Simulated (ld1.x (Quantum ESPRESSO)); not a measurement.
# Plane-wave convergence, TM potential for niobium

ld1.x (Quantum ESPRESSO) 7.5 input, shortened:

```
&input
   title='Nb', zed=41., rel=1, dft='REVPBE', iswitch=3,
   config='[Kr] 4d4.5 5s0.5 5p0'
 /
 &inputp
   pseudotype=2, tm=.true., lloc=2,
   nlcc=.true., new_core_ps=.true., rcore=0.85
 /
3
4S  1  0   2.00   0.00  1.45  1.45  0.0
4P  2  1   6.00   0.00  2.15  2.15  0.0
4D  3  2   4.50   0.00  2.55  2.55  0.0
 &test
   configts(1)='4s2 4p6 4d4.5 5s0.5 5p0'
 /
```

Occupied shells without a wave of their own: 5s. They enter only through the test configuration that unscreens the potential, and ld1.x also counts them in the model core charge.

The pseudo-atom Hamiltonian at the reference potential is diagonalised in spherical Bessel functions j_l(qr) that vanish at 20 bohr, with q² up to the cutoff. All-electron valence levels (Ry): 4s -4.2151, 5s -0.2650, 4p -2.4653, 5p -0.0692, 4d -0.1729.

Q: How do the lowest levels (Ry) of each channel move with the cutoff, and are there ghosts?

A:

```
cutoff (Ry)     s #1     s #2     p #1     p #2     d #1    d #2    f #1    f #2  Σ f·Δε (mRy)
          8  -3.8314  -0.2395  -2.0242  -0.0491   0.0052  0.0687  0.0942  0.2145        4229.5
         18  -4.0455  -0.2487  -2.4545  -0.0673  -0.1501  0.0454  0.0942  0.2144         516.2
         35  -4.1972  -0.2644  -2.4651  -0.0688  -0.1729  0.0447  0.0942  0.2144          38.7
         60  -4.2081  -0.2659  -2.4653  -0.0688  -0.1729  0.0447  0.0942  0.2144          14.5
        100  -4.2145  -0.2667  -2.4653  -0.0688  -0.1729  0.0447  0.0942  0.2144           1.4
        160  -4.2151  -0.2668  -2.4653  -0.0688  -0.1729  0.0447  0.0942  0.2144           0.1
        400  -4.2151  -0.2668  -2.4653  -0.0688  -0.1729  0.0447  0.0942  0.2144           0.0
```

Result: no extra level below or beside the all-electron valence levels (s, p, d, f tested); 10 mRy is reached at 70 Ry and 1 mRy at 120 Ry.

ld1.x takes every shell without a wave as core, so the model core holds the 5s electrons as well and exchange and correlation see them twice. This cancels in the reference configuration, but the file is broken for other ones, and its errors say nothing about a proper core correction.

Run time: the run behind this took 2.1 s of wall time on one thread (processor not recorded).
